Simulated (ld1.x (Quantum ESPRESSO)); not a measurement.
Varying the PAW potential for francium (Fr)

Base potential:

- Element: francium (Fr)
- Generator: ld1.x (Quantum ESPRESSO) 7.5
- Type: PAW
- Functional: LDA (PZ)
- Relativity: scalar-relativistic
- Frozen core: [Xe] 4f14 5d10
- Valence charge: 9
- Reference configuration: 6s2 6p6 6d0 7s1 7p0
- Partial waves: 6s (bound): rcut 2.25, rcutus 2.75 bohr; 7s (bound): rcut 2.25, rcutus 2.75 bohr; 6p (bound): rcut 3.35, rcutus 3.75 bohr; 7p (bound, empty): rcut 3.35, rcutus 3.75 bohr; 6d (bound, empty): rcut 3.80, rcutus 4.70 bohr; 6d channel at 3.6 Ry: rcut 3.80, rcutus 4.70 bohr
- Local potential: all-electron potential smoothed inside 4.65 bohr (lloc = -1)
- Core correction: Bessel-smoothed model core inside 2.80 bohr
- Augmentation charge: BESSEL, radius 1.80 bohr

Cutoffs, loose and tight: the cutoffs (Ry, on a coarse ladder) from which the occupation-weighted sum of valence levels, in a spherical-Bessel basis at the reference potential, stays within 10 and 1 mRy of its value at 400 Ry. They do not see the model core or the augmentation charge, which bear on the density cutoff. Test errors are all-electron minus pseudo excitation energies from the reference, over the configurations 6s2 6p6 6d0 7s0 7p0; 6s2 6p6 6d0 7s0.5 7p0; 6s2 6p6 6d0 7s0 7p1; 6s1 6p6 6d0 7s1 7p0; 6s2 6p6 6d0.5 7s0.5 7p0; 6s2 6p6 6d1 7s0 7p0; 6s2 6p5 6d0 7s1 7p0 (two spin-polarised tests are not counted in the largest error). A dash means not determined; rows that change the core or the reference have their own tests. The largest error is taken over the tests solved by every variant that gives reliable tests at all: 6s2 6p6 6d0 7s0 7p0; 6s2 6p6 6d0 7s0 7p1; 6s2 6p6 6d0 7s0.5 7p0.

Cutoffs are not given where the Bessel-basis levels miss the radial ones by over 6 mRy, ghosts where they miss by over 20 mRy; a channel whose overlap is not positive is not tested.

On the changes marked as counting shells twice: ld1.x takes every shell without a wave as core, so the model core holds the marked electrons as well and exchange and correlation see them twice. This cancels in the reference configuration, but the file is broken for other ones, and its errors say nothing about a proper core correction.

A file whose overlap is not positive is unfit for use, and its test errors describe a broken file.

| change | outcome | cutoff, loose | cutoff, tight | bound ghosts | largest test error (meV) |
| --- | --- | --- | --- | --- | --- |
| base | generated | 8 Ry | 12 Ry | none | +1.4 |
| augmentation BESSEL, radius 2.40 bohr | generated | 8 Ry | 12 Ry | none | +1.0 |
| local potential all-electron potential smoothed inside 2.45 bohr (lloc = -1) | generated, overlap not positive | – | – | not determined (overlap not positive) | +0.8 |
| type RRKJ; waves now 6s (bound): rc 2.75 bohr; 6p (bound): rc 3.75 bohr; 6d (bound): rc 4.70 bohr; local potential the d channel (7s counted twice) | generated, misses its reference levels by 0.23 eV | 12 Ry | 15 Ry | none | -535 |
| waves 6d (bound): rcut 2.82, rcutus 2.98 bohr; 6d channel at 3.6 Ry: rcut 2.82, rcutus 2.98 bohr | generated | 8 Ry | 12 Ry | none | +1.4 |
| local potential all-electron potential smoothed inside 3.00 bohr (lloc = -1) | generated, overlap not positive | – | – | not determined (overlap not positive) | +1.0 |
| fully relativistic | generated | – | – | not determined | +1.3 |
| functional PBE; reference 6s2 6p6 7s1 7p0; added wave 6d channel at -0.2 Ry: rcut 3.80, rcutus 4.70 bohr; removed wave 6d (bound): rcut 3.80, rcutus 4.70 bohr; removed wave 6d channel at 3.6 Ry: rcut 3.80, rcutus 4.70 bohr | generated | 8 Ry | 12 Ry | none | +0.7 over the solved tests; test run stopped at test 4 of 5 (negative rho) |
| wave 6d channel at 3.6 Ry: rcut 3.80, rcutus 4.70 bohr becomes 6d channel at -0.16 Ry: rcut 3.80, rcutus 4.70 bohr | generated | 8 Ry | 12 Ry | none | +1.4 |
| waves 6p (bound): rcut 3.35, rcutus 4.70 bohr; 7p (bound): rcut 3.35, rcutus 4.70 bohr | generated | 8 Ry | 12 Ry | none | test run stopped at test 1 of 9 (negative rho) |
| all radii but the core radius scaled by about 0.95 (s 2.60, p 3.56, d 4.46 bohr, rcut 2.14/3.18/3.60); local potential all-electron potential smoothed inside 4.40 bohr (lloc = -1); augmentation BESSEL, radius 1.70 bohr | generated | 8 Ry | 12 Ry | none | +0.3 |

Cost: 11 timed runs behind this took 1 to 2.1 s of wall time each (median 1.4 s), on one thread (processor not recorded).
